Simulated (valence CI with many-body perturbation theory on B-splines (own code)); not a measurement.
Sg XCII: electric-dipole lines

Calculated by valence CI with perturbative core correlation (CI+MBPT): five valence electrons over a frozen Dirac-Fock core [Ne], a basis of 9 s, 9 p, 8 d, 6 f, 3 g, 1 h functions for each j, with the one-electron correlation potential Σ1, the two-electron term Σ2, the three-electron term Σ3, Breit, model QED; selected CI, second order for the rest (own B-spline code, finite nucleus).

No measured spectrum was set against this ion. As an estimate, large intervals hold to a few tenths of a per cent, small ones and those within an open d or f shell to about a per cent. Among the levels kept, up to 630 cm⁻¹ of a level comes from second order outside the variational space, and about a tenth of that is noise between levels of different J, which matters for small intervals.

Lines 201 to 225 of 225 in falling wavelength, among levels below 28114 × 10³ cm⁻¹, chosen from the strongest by gf and those to the six lowest levels. Wavelengths and rates use the calculated energies. Electric multipoles are in the length gauge, E1 and E2 with the static RPA response of the core. Weak lines are less certain than strong ones. Lines between different terms over intervals too small for the method are left out, as are lines whose strength nearly cancels. The highest levels of a list are the least certain.

Levels are named by their leading jj configuration (3d3/2^4 stands for four electrons in 3d with j = 3/2), which in mixed levels can hold well under half, so a name can repeat and another be missing. Letters in brackets count levels of one name in rising energy.

```tsv
λ vac (nm)	Upper	Lower	A (s⁻¹)	S (a.u.) with core polarisation	S without
0.4737	(3s^2 3p1/2 3d3/2 3d5/2) J=5/2 [c]	(3s^2 3p1/2^2 3d5/2) J=5/2	1.72e+14	5.40e-02	5.46e-02
0.4736	(3s^2 3p1/2 3d3/2 3d5/2) J=7/2 [b]	(3s^2 3p1/2^2 3d5/2) J=5/2	1.49e+14	6.23e-02	6.30e-02
0.4729	(3s^2 3p1/2 3p3/2 3d3/2) J=1/2 [c]	(3s^2 3p1/2^2 3p3/2) J=3/2	1.46e+14	1.52e-02	1.54e-02
0.4720	(3s^2 3p1/2 3d3/2^2) J=1/2	(3s^2 3p1/2^2 3d3/2) J=3/2	1.40e+14	1.46e-02	1.47e-02
0.4715	(3s^2 3p1/2 3p3/2 3d3/2) J=3/2 [c]	(3s^2 3p1/2^2 3p3/2) J=3/2	2.20e+14	4.55e-02	4.60e-02
0.4713	(3s^2 3p1/2 3d3/2 3d5/2) J=3/2 [b]	(3s^2 3p1/2^2 3d5/2) J=5/2	1.71e+14	3.53e-02	3.57e-02
0.4702	(3s^2 3p1/2 3d3/2^2) J=3/2	(3s^2 3p1/2^2 3d3/2) J=3/2	2.15e+14	4.42e-02	4.47e-02
0.4234	(3s 3p1/2^2 3p3/2 3d5/2) J=5/2	(3s^2 3p1/2^2 3d3/2) J=3/2	1.31e+08	2.94e-08	2.96e-08
0.4207	(3s 3p1/2^2 3p3/2 3d5/2) J=3/2 [a]	(3s^2 3p1/2^2 3d3/2) J=3/2	4.27e+11	6.28e-05	6.35e-05
0.4173	(3s^2 3p1/2 3p3/2 3d5/2) J=3/2 [a]	(3s^2 3p1/2^2 3p3/2) J=3/2	2.40e+11	3.44e-05	3.48e-05
0.4173	(3s^2 3p1/2 3d3/2 3d5/2) J=5/2 [a]	(3s^2 3p1/2^2 3d3/2) J=3/2	2.44e+07	5.25e-09	5.28e-09
0.4165	(3s^2 3p1/2 3p3/2 3d5/2) J=5/2 [a]	(3s^2 3p1/2^2 3p3/2) J=3/2	4.58e+10	9.81e-06	9.92e-06
0.4159	(3s 3p1/2^2 3p3/2 3d5/2) J=1/2	(3s^2 3p1/2^2 3d3/2) J=3/2	6.07e+10	4.31e-06	4.35e-06
0.4155	(3s 3p1/2^2 3p3/2 3d5/2) J=3/2 [b]	(3s^2 3p1/2^2 3d3/2) J=3/2	3.87e+10	5.49e-06	5.55e-06
0.4152	(3s^2 3p1/2 3d3/2 3d5/2) J=5/2 [b]	(3s^2 3p1/2^2 3d3/2) J=3/2	3.38e+09	7.16e-07	7.27e-07
0.4149	(3s^2 3p1/2 3d3/2 3d5/2) J=3/2 [a]	(3s^2 3p1/2^2 3d3/2) J=3/2	1.30e+11	1.83e-05	1.85e-05
0.4139	(3s^2 3p1/2 3d3/2 3d5/2) J=1/2	(3s^2 3p1/2^2 3d3/2) J=3/2	1.12e+10	7.86e-07	7.93e-07
0.4133	(3s^2 3p1/2 3p3/2 3d5/2) J=5/2 [b]	(3s^2 3p1/2^2 3p3/2) J=3/2	1.71e+10	3.58e-06	3.60e-06
0.4104	(3s^2 3p1/2 3p3/2 3d5/2) J=3/2 [b]	(3s^2 3p1/2^2 3p3/2) J=3/2	1.67e+11	2.28e-05	2.30e-05
0.4099	(3s^2 3p1/2 3p3/2 3d5/2) J=1/2	(3s^2 3p1/2^2 3p3/2) J=3/2	4.12e+11	2.80e-05	2.83e-05
0.4048	(3s^2 3p1/2 3d3/2 3d5/2) J=5/2 [c]	(3s^2 3p1/2^2 3d3/2) J=3/2	9.42e+09	1.85e-06	1.87e-06
0.4030	(3s^2 3p1/2 3d3/2 3d5/2) J=3/2 [b]	(3s^2 3p1/2^2 3d3/2) J=3/2	5.52e+10	7.14e-06	7.21e-06
0.3844	(3s 3p1/2^2 3d3/2^2) J=3/2	(3s^2 3p1/2^2 3p3/2) J=3/2	2.14e+05	2.40e-11	3.76e-11
0.3824	(3s 3p1/2^2 3d3/2^2) J=5/2	(3s^2 3p1/2^2 3p3/2) J=3/2	7.32e+10	1.21e-05	1.23e-05
0.3782	(3s 3p1/2^2 3d3/2^2) J=1/2	(3s^2 3p1/2^2 3p3/2) J=3/2	1.92e+08	1.03e-08	1.11e-08
```

Time and hardware: the calculation behind this took 2.8 min of wall time on one thread of Arm Neoverse V1. The host was shared with other jobs.
